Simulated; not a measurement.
`O=C(/C=C(\O)c1ccccc1)C(F)(F)F` + H₂ → `O=C(/C=C/O)C(F)(F)F` + `c1ccccc1`  (hydrogenolysis of a C–C bond)

Calculated with an electronic-structure code (gas phase, PBE0-D4/def2-TZVP geometries, no zero-point term in ΔE). CBS: MP2 limit from def2 TZ/QZ plus the TZ coupled-cluster correction, frozen cores. This one scheme is used for every species. Double bonds are as drawn, so ΔE can hold a change between cis and trans. Functionals use def2-TZVPP. B3LYP here is the variant with VWN-RPA as its local correlation; programs differ in this. One conformer a species, not always the lowest.

`O=C(/C=C(\O)c1ccccc1)C(F)(F)F`:

Cartesian coordinates in Å:
```
O -0.959 -2.303 3.125
C -1.310 -1.459 2.333
C -0.402 -0.940 1.329
C -0.559 0.011 0.382
O -1.671 0.746 0.288
C 0.512 0.325 -0.579
C 1.327 -0.678 -1.101
C 2.321 -0.367 -2.011
C 2.517 0.948 -2.411
C 1.712 1.953 -1.896
C 0.712 1.644 -0.989
C -2.780 -0.972 2.426
F -3.432 -1.646 3.361
F -3.427 -1.155 1.269
F -2.841 0.325 2.744
H 0.572 -1.409 1.385
H -1.670 1.224 -0.548
H 1.158 -1.707 -0.808
H 2.942 -1.156 -2.418
H 3.297 1.189 -3.123
H 1.868 2.983 -2.195
H 0.114 2.443 -0.562
```

H₂:

```xyz
2

H    -0.030   -0.014    0.372
H     0.030    0.014   -0.372
```

`O=C(/C=C/O)C(F)(F)F`:

Z-matrix (Å, degrees):
```
C
F 1 1.341
F 1 1.341 2 107.3
C 1 1.549 2 110.2 3 120.0
F 1 1.319 2 108.5 3 -117.0
C 4 1.452 1 114.2 2 -59.3
O 4 1.205 1 119.2 2 120.6
C 6 1.342 4 119.1 1 179.8
H 6 1.085 4 119.2 1 -0.2
O 8 1.326 6 126.8 4 -180.0
H 8 1.085 6 120.7 4 -0.0
H 10 0.965 8 110.5 6 -0.0
```

`c1ccccc1`:

```xyz
12

C    -0.167    0.392   -1.320
C     0.969    0.775   -0.621
C     1.136    0.383    0.699
C     0.167   -0.392    1.320
C    -0.969   -0.775    0.621
C    -1.136   -0.383   -0.699
H    -0.297    0.699   -2.352
H     1.726    1.380   -1.107
H     2.023    0.682    1.245
H     0.297   -0.699    2.352
H    -1.726   -1.380    1.107
H    -2.023   -0.682   -1.245
```

```json
{"level": "PBE-D4", "ΔE (kJ/mol)": "-37.9", "difference from CCSD(T)/CBS": "6.1"}
{"level": "revPBE-D4", "ΔE (kJ/mol)": "-30.5", "difference from CCSD(T)/CBS": "13.5"}
{"level": "BLYP-D4", "ΔE (kJ/mol)": "-37.8", "difference from CCSD(T)/CBS": "6.2"}
{"level": "r2SCAN-D4", "ΔE (kJ/mol)": "-39.2", "difference from CCSD(T)/CBS": "4.8"}
{"level": "B3LYP-D4", "ΔE (kJ/mol)": "-43.9", "difference from CCSD(T)/CBS": "0.1"}
{"level": "r2SCANh-D4", "ΔE (kJ/mol)": "-41.4", "difference from CCSD(T)/CBS": "2.6"}
{"level": "CAM-B3LYP-D4", "ΔE (kJ/mol)": "-49.4", "difference from CCSD(T)/CBS": "-5.4"}
{"level": "ωB97M-V", "ΔE (kJ/mol)": "-48.8", "difference from CCSD(T)/CBS": "-4.8"}
{"level": "B2PLYP", "ΔE (kJ/mol)": "-54.2", "difference from CCSD(T)/CBS": "-10.2"}
{"level": "PBE-QIDH", "ΔE (kJ/mol)": "-47.6", "difference from CCSD(T)/CBS": "-3.6"}
{"level": "PBE", "ΔE (kJ/mol)": "-52.2", "difference from CCSD(T)/CBS": "-8.2"}
{"level": "BLYP", "ΔE (kJ/mol)": "-65.4", "difference from CCSD(T)/CBS": "-21.4"}
{"level": "B3LYP", "ΔE (kJ/mol)": "-65.5", "difference from CCSD(T)/CBS": "-21.5"}
{"level": "LC-ωPBE", "ΔE (kJ/mol)": "-62.5", "difference from CCSD(T)/CBS": "-18.5"}
{"level": "CCSD(T)/def2-SVP", "ΔE (kJ/mol)": "-40.1", "difference from CCSD(T)/CBS": "3.9"}
{"level": "MP2/CBS(def2)", "ΔE (kJ/mol)": "-33.8", "difference from CCSD(T)/CBS": "10.2"}
{"level": "CCSD(T)/CBS", "ΔE (kJ/mol)": "-44.0", "difference from CCSD(T)/CBS": "0"}
```

Largest T1 diagnostic among the species: 0.015.

In def2-TZVPP, CCSD(T) changes the Hartree–Fock value by +45.4 kJ/mol (the triples alone add +10.3 kJ/mol) and MP2 changes it by +55.7 kJ/mol. At CCSD(T), def2-SVP lies +3.9 kJ/mol from the extrapolated value and def2-TZVPP +1.3 kJ/mol. The D4 term adds +21.6 kJ/mol with B3LYP and +13.0 kJ/mol with PBE0; it sums over pairs of atoms, weighted by their polarisabilities, and B3LYP, whose exchange is more repulsive, gets the larger term.

CCSD(T)/CBS has its own doubt, a few kJ/mol and more with outer-core shells, so smaller differences from it don't rank the levels.

Wall-clock times of runs on species here (2 to 22 atoms): BLYP-D4/def2-TZVPP single point (4 runs), 0.1 to 6.5 s each on 2 to 11 threads, plus one NVIDIA H100 GPU for 2 of the runs; PBE-D4/def2-TZVPP single point (4 runs), 0.1 to 6 s each on 2 to 11 threads, plus one NVIDIA H100 GPU for 2 of the runs; r2SCAN-D4/def2-TZVPP single point (4 runs), 0.2 to 5.5 s each on 2 to 11 threads, plus one NVIDIA H100 GPU for 2 of the runs; B3LYP-D4/def2-TZVPP single point (4 runs), 0.1 to 13 s each on 2 to 11 threads, plus one NVIDIA H100 GPU for 2 of the runs; wB97M-V/def2-TZVPP single point (4 runs), 0.15 to 13 s each on 2 to 11 threads, plus one NVIDIA H100 GPU for 2 of the runs; PBE0-D4/def2-TZVP vibrational analysis (2 runs), 0.15 s to 2.3 min each on 2 threads, plus one NVIDIA H100 GPU for one of the runs. They ran on AMD EPYC 7R13 or Arm Neoverse V1 (where recorded). Some hosts and some GPUs were shared with other jobs. The program was a development build.
